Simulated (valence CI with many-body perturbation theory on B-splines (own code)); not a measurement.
# E1 transitions of Hs92+

Calculated by valence CI with perturbative core correlation (CI+MBPT): six valence electrons over a frozen Dirac-Fock core [Ne], a basis of 9 s, 9 p, 8 d, 6 f, 3 g, 1 h functions for each j, with the one-electron correlation potential Σ1 (screened to all orders), the two-electron term Σ2, the three-electron term Σ3, Breit, model QED; selected single and double excitations, second order for the rest, scaled by the run's own slope (own B-spline code, finite nucleus).

No measured spectrum was set against this ion. As an estimate, large intervals hold to a few tenths of a per cent, small ones and those within an open d or f shell to about a per cent. Among the levels kept, up to 1500 cm⁻¹ of a level comes from second order outside the variational space, and about a tenth of that is noise between levels of different J, which matters for small intervals.

Lines 51 to 100 of 179 in falling wavelength, among levels below 26191 × 10³ cm⁻¹, chosen from the strongest by gf and those to the six lowest levels. Wavelengths and rates use the calculated energies. Electric multipoles are in the length gauge with retardation, E1 and E2 with the static RPA response of the core. Weak lines are less certain than strong ones. Lines between different terms over intervals too small for the method are left out, as are lines whose strength nearly cancels. The highest levels of a list are the least certain.

Levels are named by their leading jj configuration (3d3/2^4 stands for four electrons in 3d with j = 3/2), which in mixed levels can hold well under half, so a name can repeat and another be missing. Letters in brackets count levels of one name in rising energy.

```
λ vac (nm)                               Upper                               Lower   A (s⁻¹)  log gf  Branch %
     3.353      (3s^2 3p1/2 3p3/2 3d3/2^2) J=2  (3s^2 3p1/2 3p3/2^2 3d3/2) J=3 [a]  6.06e+10   -1.29       0.9
     3.352  (3s^2 3p1/2 3p3/2^2 3d3/2) J=1 [b]            (3s^2 3p1/2 3p3/2^3) J=2  1.29e+11   -1.19       0.7
     3.344      (3s^2 3p1/2 3p3/2^2 3d3/2) J=0            (3s^2 3p1/2 3p3/2^3) J=1  4.48e+10   -2.12      28.4
     3.340      (3s^2 3p1/2^2 3d3/2 3d5/2) J=3      (3s^2 3p1/2^2 3p3/2 3d5/2) J=3  9.30e+09   -1.96       0.4
     3.330  (3s 3p1/2^2 3p3/2^2 3d3/2) J=2 [c]  (3s^2 3p1/2 3p3/2^2 3d3/2) J=3 [b]  2.12e+10   -1.75       0.0
     3.311  (3s 3p1/2^2 3p3/2^2 3d3/2) J=1 [b]      (3s^2 3p1/2 3p3/2^2 3d3/2) J=0  4.45e+10   -1.66       0.2
     3.297  (3s^2 3p1/2 3p3/2 3d3/2^2) J=3 [a]      (3s^2 3p1/2 3p3/2^2 3d3/2) J=4  1.35e+11   -0.81       0.6
     3.289  (3s 3p1/2^2 3p3/2^2 3d3/2) J=1 [b]  (3s^2 3p1/2 3p3/2^2 3d3/2) J=2 [a]  4.19e+10   -1.69       0.2
     3.269      (3s^2 3p1/2^2 3d3/2 3d5/2) J=1      (3s^2 3p1/2^2 3p3/2 3d5/2) J=1  8.54e+09   -2.39       0.3
     3.266      (3s^2 3p1/2 3p3/2 3d3/2^2) J=1  (3s^2 3p1/2 3p3/2^2 3d3/2) J=1 [b]  4.09e+10   -1.71       0.4
     3.266      (3s 3p1/2^2 3p3/2^2 3d3/2) J=3            (3s 3p1/2^2 3p3/2^3) J=2  2.86e+10   -1.49       0.2
     3.259      (3s^2 3p1/2 3p3/2 3d3/2^2) J=2  (3s^2 3p1/2 3p3/2^2 3d3/2) J=2 [a]  8.13e+09   -2.19       0.1
     3.246      (3s 3p1/2^2 3p3/2^2 3d3/2) J=0  (3s^2 3p1/2 3p3/2^2 3d3/2) J=1 [b]  2.40e+11   -1.42       1.0
     3.206      (3s^2 3p1/2^2 3p3/2 3d3/2) J=2          (3s^2 3p1/2^2 3p3/2^2) J=2  2.49e+10   -1.72     100.0
     3.191          (3s^2 3p1/2^2 3d3/2^2) J=2      (3s^2 3p1/2^2 3p3/2 3d3/2) J=1  2.36e+10   -1.74      32.3
     3.190      (3s^2 3p1/2^2 3d3/2 3d5/2) J=2      (3s^2 3p1/2^2 3p3/2 3d5/2) J=3  1.85e+10   -1.85       0.7
     3.185  (3s 3p1/2^2 3p3/2^2 3d3/2) J=1 [b]  (3s^2 3p1/2 3p3/2^2 3d3/2) J=1 [a]  1.80e+10   -2.09       0.1
     3.182          (3s^2 3p1/2^2 3d3/2^2) J=2      (3s^2 3p1/2^2 3p3/2 3d3/2) J=3  2.04e+10   -1.81      27.9
     3.171  (3s 3p1/2^2 3p3/2^2 3d3/2) J=1 [c]  (3s^2 3p1/2 3p3/2^2 3d3/2) J=2 [b]  1.94e+10   -2.06       0.0
     3.149      (3s^2 3p1/2^2 3d3/2 3d5/2) J=4      (3s^2 3p1/2^2 3p3/2 3d5/2) J=3  9.98e+09   -1.87       0.4
     3.147      (3s^2 3p1/2 3p3/2 3d3/2^2) J=1  (3s^2 3p1/2 3p3/2^2 3d3/2) J=2 [a]  6.42e+09   -2.54       0.1
     3.137  (3s 3p1/2^2 3p3/2^2 3d3/2) J=2 [b]  (3s^2 3p1/2 3p3/2^2 3d3/2) J=1 [b]  1.26e+10   -2.03       0.0
     3.117  (3s 3p1/2^2 3p3/2^2 3d3/2) J=2 [c]  (3s^2 3p1/2 3p3/2^2 3d3/2) J=2 [b]  1.03e+10   -2.13       0.0
     3.114      (3s^2 3p1/2^2 3d3/2 3d5/2) J=3      (3s^2 3p1/2^2 3p3/2 3d5/2) J=2  1.72e+10   -1.76       0.7
     3.107  (3s 3p1/2^2 3p3/2^2 3d3/2) J=2 [b]  (3s^2 3p1/2 3p3/2^2 3d3/2) J=3 [a]  2.26e+10   -1.79       0.1
     3.095      (3s^2 3p1/2 3p3/2 3d3/2^2) J=4      (3s^2 3p1/2 3p3/2^2 3d3/2) J=4  1.42e+10   -1.74       0.0
     3.093      (3s^2 3p1/2^2 3p3/2 3d3/2) J=3          (3s^2 3p1/2^2 3p3/2^2) J=2  1.04e+10   -1.98     100.0
     3.091  (3s^2 3p1/2 3p3/2^2 3d3/2) J=2 [b]            (3s^2 3p1/2 3p3/2^3) J=2  1.45e+10   -1.98       0.3
     3.085      (3s^2 3p1/2^2 3p3/2 3d3/2) J=1          (3s^2 3p1/2^2 3p3/2^2) J=2  3.90e+10   -1.78      70.2
     3.084  (3s^2 3p1/2 3p3/2 3d3/2^2) J=3 [b]      (3s^2 3p1/2 3p3/2^2 3d3/2) J=4  1.35e+10   -1.87       0.0
     3.070          (3s^2 3p1/2^2 3d3/2^2) J=2      (3s^2 3p1/2^2 3p3/2 3d3/2) J=2  2.90e+10   -1.69      39.8
     3.036      (3s^2 3p1/2 3p3/2 3d3/2^2) J=2            (3s 3p1/2^2 3p3/2^3) J=2  3.96e+09   -2.56       0.1
     3.031      (3s^2 3p1/2 3p3/2 3d3/2^2) J=4  (3s^2 3p1/2 3p3/2^2 3d3/2) J=3 [a]  9.94e+09   -1.91       0.0
     2.995      (3s^2 3p1/2^2 3d3/2 3d5/2) J=3      (3s^2 3p1/2^2 3p3/2 3d5/2) J=4  1.35e+10   -1.90       0.5
     2.945  (3s^2 3p1/2 3p3/2 3d3/2^2) J=3 [b]  (3s^2 3p1/2 3p3/2^2 3d3/2) J=2 [a]  1.32e+10   -1.92       0.0
     2.936  (3s 3p1/2^2 3p3/2^2 3d3/2) J=1 [c]  (3s^2 3p1/2 3p3/2^2 3d3/2) J=1 [b]  1.59e+10   -2.21       0.0
     2.930  (3s^2 3p1/2 3p3/2 3d3/2^2) J=3 [a]            (3s 3p1/2^2 3p3/2^3) J=2  3.77e+09   -2.47       0.0
     2.908      (3s^2 3p1/2^2 3d3/2 3d5/2) J=1      (3s^2 3p1/2^2 3p3/2 3d5/2) J=2  3.15e+10   -1.92       1.1
     2.906  (3s^2 3p1/2 3p3/2^2 3d3/2) J=3 [b]            (3s^2 3p1/2 3p3/2^3) J=2  5.38e+09   -2.32       0.0
     2.871          (3s^2 3p1/2^2 3d3/2^2) J=0      (3s^2 3p1/2^2 3p3/2 3d3/2) J=1  1.01e+11   -1.90     100.0
     2.865  (3s 3p1/2^2 3p3/2^2 3d3/2) J=2 [c]  (3s^2 3p1/2 3p3/2^2 3d3/2) J=3 [a]  4.54e+10   -1.55       0.0
     2.840      (3s^2 3p1/2^2 3d3/2 3d5/2) J=4      (3s^2 3p1/2^2 3p3/2 3d5/2) J=4  4.12e+10   -1.35       1.5
     2.840  (3s 3p1/2^2 3p3/2^2 3d3/2) J=1 [c]  (3s^2 3p1/2 3p3/2^2 3d3/2) J=2 [a]  3.28e+10   -1.92       0.0
     2.833  (3s 3p1/2^2 3p3/2^2 3d3/2) J=2 [b]            (3s 3p1/2^2 3p3/2^3) J=2  7.66e+09   -2.34       0.0
     2.796  (3s 3p1/2^2 3p3/2^2 3d3/2) J=2 [c]  (3s^2 3p1/2 3p3/2^2 3d3/2) J=2 [a]  7.86e+09   -2.34       0.0
     2.783  (3s^2 3p1/2 3p3/2^2 3d3/2) J=2 [c]            (3s^2 3p1/2 3p3/2^3) J=2  7.64e+09   -2.35       0.0
     2.640  (3s^2 3p1/2 3p3/2^2 3d3/2) J=1 [c]            (3s^2 3p1/2 3p3/2^3) J=1  2.49e+10   -2.11       0.0
     2.573  (3s^2 3p1/2 3p3/2^2 3d3/2) J=1 [d]            (3s^2 3p1/2 3p3/2^3) J=2  1.23e+10   -2.44       0.0
     1.454          (3s^2 3p1/2^2 3d5/2^2) J=2      (3s^2 3p1/2^2 3p3/2 3d5/2) J=1  1.38e+12   -0.66      24.6
     1.449          (3s^2 3p1/2^2 3d5/2^2) J=4      (3s^2 3p1/2^2 3p3/2 3d5/2) J=3  3.72e+12    0.02      72.5
```

Question: How does gf follow from A for the line at 3.070 nm?

Answer: gf = 1.4992 × (2J+1)_upper × A / σ², with σ = 3256935 cm⁻¹ and 2J+1 = 5: gf = 0.0205.

Timing: the run behind this needed 7.2 min of wall time on one thread of Intel Xeon at 2.3 GHz. The host was shared, so the time is rough.
